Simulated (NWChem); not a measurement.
# C₂H₃ClO₂Si; SMILES Cl[SiH]1OC=CO1

```xyz
9

Cl    -0.3889    -2.0280     0.0000
Si     0.6608    -0.2694     0.0000
O      0.1817     0.7516     1.2462
C     -0.4810     1.8115     0.6696
C     -0.4810     1.8115    -0.6696
O      0.1817     0.7516    -1.2462
H      2.0982    -0.5883     0.0000
H     -0.9354     2.5353     1.3442
H     -0.9354     2.5353    -1.3442
```
Atoms are numbered in this order, from 1.

Computed with NWChem. Geometry: optimised at PBE0/def2-SVP. Total energies of different functionals are on different scales.

```
level             energy (Ha)  highest occupied level (eV)  orbital gap (eV)  dipole (D)
----------------  -----------  ---------------------------  ----------------  ----------
PBE/def2-TZVP       -977.7868                        -5.34              4.60        0.94
B3LYP/def2-TZVP     -978.4120                        -6.33              6.31        1.03
BLYP/def2-TZVP      -978.3211                        -5.21              4.63        0.95
TPSSh/def2-TZVP     -978.4141                        -5.84              5.67        1.05
PW6B95/def2-TZVP    -979.2617                          ___               ___        1.06
```

**Question.** Some entries are withheld; supply them.

**Answer.** 
- PW6B95/def2-TZVP, highest occupied level (eV): -6.66
- PW6B95/def2-TZVP, orbital gap (eV): 6.84
